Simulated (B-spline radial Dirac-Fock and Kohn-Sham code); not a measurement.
**Magnetic form factor of the 6d shell of Np**

System: atomic neptunium, 1s2 2s2 2p6 3s2 3p6 3d10 4s2 4p6 4d10 4f14 5s2 5p6 5d10 5f4 6s2 6p6 6d1 7s2.

Input of the calculation (task.json; shells as n, l, electrons):

```json
{"items": [{
  "Z": 93,
  "q": 0,
  "cfg": [[1, 0, 2], [2, 0, 2], [2, 1, 6], [3, 0, 2], [3, 1, 6], [3, 2, 10], [4, 0, 2], [4, 1, 6], [4, 2, 10], [4, 3, 14], [5, 0, 2], [5, 1, 6], [5, 2, 10], [5, 3, 4], [6, 0, 2], [6, 1, 6], [6, 2, 1], [7, 0, 2]],
  "A": 237,
  "rrms": 5.7436,
  "do": ["scatter"],
  "s": [0.0, 0.05, 0.1, 0.15, 0.2, 0.25, 0.3, 0.35, 0.4, 0.45, 0.5, 0.6, 0.7, 0.8, 0.9, 1.0, 1.1, 1.2, 1.4, 1.6, 1.8, 2.0, 2.5, 3.0, 3.5, 4.0, 5.0, 6.0],
  "pz": [0, 0.1, 0.2, 0.3, 0.4, 0.5, 0.6, 0.8, 1.0, 1.2, 1.4, 1.6, 1.8, 2.0, 2.5, 3.0, 4.0, 5.0, 7.0, 10.0, 15.0, 20.0, 30.0, 40.0, 60.0, 100.0],
  "hv_scatter": [1000, 2000, 5000, 8047.8, 10000, 17479.3, 20000, 30000, 50000, 100000, 200000, 500000, 1000000]
}]}
```

Launch: `python xray_run.py task.json out`

The computed values come from an atomic code on a B-spline grid: configuration-average Dirac-Fock orbitals. ⟨j_K⟩ is the integral of the 6d radial density with the spherical Bessel function j_K(4πsr), s = sin θ/λ.

```csv
s (Å⁻¹),⟨j0⟩,⟨j2⟩,⟨j4⟩
0,1.0000,0.0000,0.0000
0.05,0.8021,0.0749,0.0030
0.1,0.4251,0.1857,0.0284
0.15,0.1441,0.2151,0.0701
0.2,0.0095,0.1767,0.0999
0.25,-0.0310,0.1178,0.1076
0.3,-0.0290,0.0657,0.0981
0.35,-0.0140,0.0292,0.0799
0.4,0.0006,0.0076,0.0595
0.45,0.0103,-0.0027,0.0407
0.5,0.0147,-0.0057,0.0254
0.6,0.0133,-0.0018,0.0063
0.7,0.0067,0.0041,-0.0008
0.8,0.0013,0.0072,-0.0014
0.9,-0.0015,0.0073,0.0006
1,-0.0019,0.0057,0.0027
1.1,-0.0011,0.0036,0.0041
1.2,0.0001,0.0017,0.0045
1.4,0.0019,-0.0004,0.0035
1.6,0.0022,-0.0005,0.0017
```

Radial moments of the shell: ⟨r²⟩ = 12.16, ⟨r⁴⟩ = 285.4, ⟨r⁶⟩ = 11840 in powers of bohr.
